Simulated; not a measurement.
The numbers below are computed, except where a source is named.
The krypton ion Kr5+, configuration [Ar] 3d10 4s2 4p1 (the NIST ground configuration).

Code: a radial shooting solver on a logarithmic mesh with Libxc functionals. Model: Dirac Kohn-Sham, PBEsol, spin-unpolarised, spherical densities, point nucleus; open shells are shared between the two j in proportion to 2j + 1.

Energy parts (eV):
total: -75694.461
kinetic: 77734.541
electron-nucleus: -180657.017
Hartree: 29746.596
exchange-correlation: -2518.581

Orbitals (lengths in bohr, moments of r in powers of bohr; <r^-3> diverges for s and p1/2; r(max) is where P^2 peaks; r(90%) holds 90 % of the orbital's charge):
orbital      occ.  eigenvalue (eV)  <r^-3>      <r>  r(90%)   r(max)  small-component weight
1s1/2           2        -14219.63       -  0.04150  0.0742  0.02709                1.71e-02
2s1/2           2        -1937.381       -   0.1833   0.284   0.1544                3.39e-03
2p1/2           2        -1758.625       -   0.1574   0.258   0.1211                3.39e-03
2p3/2           4        -1704.825    1427   0.1614   0.263   0.1245                3.30e-03
3s1/2           2        -337.3815       -   0.5297   0.788   0.4671                8.32e-04
3p1/2           2        -274.1936       -   0.5323   0.811   0.4571                7.81e-04
3p3/2           4        -266.2388   213.1   0.5426   0.827   0.4659                7.59e-04
3d3/2           4        -155.8937   27.94   0.5479   0.895   0.4083                6.43e-04
3d5/2           6        -154.5733   26.98   0.5517   0.901   0.4110                6.37e-04
4s1/2           2         -87.3747       -    1.395    2.01    1.265                1.74e-04
4p1/2    0.333333         -70.9655       -    1.526    2.22    1.371                1.48e-04
4p3/2    0.666667         -69.8711   29.58    1.548    2.25    1.392                1.45e-04

The highest occupied level is 4p3/2 at -69.871 eV. Summed over all electrons, <r^2> = 13.73 bohr^2, which gives a Langevin (diamagnetic) susceptibility term of -10.9 x 10^-6 cm^3/mol. The density falls to 0.001 e/bohr^3 at r = 2.84 bohr.

Run time: the calculation behind this took 0.08 s on one thread (processor not recorded).
